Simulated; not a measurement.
Reaction (formal hydrolysis of the Si–Se bond): `C[SiH](O)[SeH]` + H₂O → `C[SiH](O)O` + H₂Se

Calculated with an electronic-structure code (gas phase, PBE0-D4/def2-TZVP geometries, no zero-point term in ΔE). CCSD(T)/CBS is the MP2 limit (def2-TZVPP, def2-QZVPP) plus CCSD(T) − MP2 in def2-TZVPP, frozen cores. This one scheme is used for every species. Functionals use def2-TZVPP. B3LYP here is the variant with VWN-RPA as its local correlation; programs differ in this. For Se outer-core shells are correlated without core-valence functions, which leaves a few kJ/mol of doubt a bond. Scalar relativity is left out up to krypton. Each species was taken in one conformer, which may not be the lowest.

`C[SiH](O)[SeH]`:

Cartesian coordinates in Å:
```
C 1.376 0.142 -0.154
Si -0.361 0.169 0.488
O -0.732 -1.389 0.867
Se -1.854 1.059 -0.995
H 1.717 1.153 -0.384
H 2.045 -0.294 0.592
H 1.440 -0.461 -1.063
H -0.515 1.072 1.660
H -1.653 -1.579 1.054
H -1.464 0.130 -2.066
```

H₂O:

Z-matrix (Å, degrees):
```
O
H 1 0.960
H 1 0.960 2 105.1
```

`C[SiH](O)O`:

```xyz
10

C     1.277   -0.325   -0.320
Si   -0.388   -0.017    0.431
O    -0.612    1.612    0.333
O    -1.590   -0.855   -0.320
H     1.315    0.036   -1.351
H     2.055    0.197    0.243
H     1.512   -1.392   -0.321
H    -0.484   -0.478    1.838
H    -1.405    1.970    0.734
H    -1.680   -0.748   -1.268
```

H₂Se:

Cartesian coordinates in Å:
```
Se 0.029 -0.674 -0.117
H 0.502 0.202 0.960
H -0.531 0.471 -0.843
```

CCSD(T)/CBS gives -35.7 kJ/mol.

Question: Another level gave -43.4 kJ/mol. Which?
A. PBE-D4/def2-TZVPP
B. SCS-MP2/def2-TZVPP
C. B3LYP/def2-TZVPP
D. CAM-B3LYP/def2-TZVPP

Answer: B. SCS-MP2/def2-TZVPP -43.4, B3LYP -48.3, PBE-D4 -28.4, CAM-B3LYP -53.9 kJ/mol.

Question: What do rigid-rotor, harmonic-oscillator terms from PBE0-D4/def2-TZVP frequencies (298.15 K, 1 bar) make of the CCSD(T)/CBS value? (An estimate is asked.)

Answer: The calculation gave: ΔZPE = -5.5 kJ/mol, ΔH = -43.1 kJ/mol, ΔS = 1 J/(mol·K), ΔG = -43.5 kJ/mol.

Largest T1 diagnostic among the species: 0.011.

The D4 term adds +6.7 kJ/mol with B3LYP and +3.7 kJ/mol with PBE0; it sums over pairs of atoms, weighted by their polarisabilities, and B3LYP, whose exchange is more repulsive, gets the larger term. In def2-TZVPP, CCSD(T) changes the Hartree–Fock value by +15.3 kJ/mol (the triples alone add +2.9 kJ/mol) and MP2 changes it by +20.5 kJ/mol. At CCSD(T), def2-SVP lies −10.1 kJ/mol from the extrapolated value and def2-TZVPP −6.6 kJ/mol.

CCSD(T)/CBS has its own doubt, a few kJ/mol and more with outer-core shells, so smaller differences from it don't rank the levels.

Wall times of runs on species here (3 to 10 atoms): PBE0-D4/def2-TZVPP single point (4 runs), 0.2 to 1.9 s each on 2 to 4 threads; PBE-D4/def2-TZVPP single point (4 runs), 0.25 to 2 s each on 2 to 4 threads; CCSD(T)/def2-QZVPP single point (2 runs), 1.4 to 7.5 s each on 2 threads; PBE0-D4/def2-TZVP relaxation (4 runs), 0.8 to 21 s each on 2 to 4 threads; CCSD(T)/def2-TZVPP single point (4 runs), 0.3 to 39 s each on 2 to 4 threads; PBE0-D4/def2-TZVP vibrational analysis (4 runs), 0.8 s to 1.9 min each on 2 to 4 threads. They ran on AMD EPYC 7R13 or Intel Xeon 6975P-C (where recorded). Some hosts were shared, so the times are rough. The program was a development build.
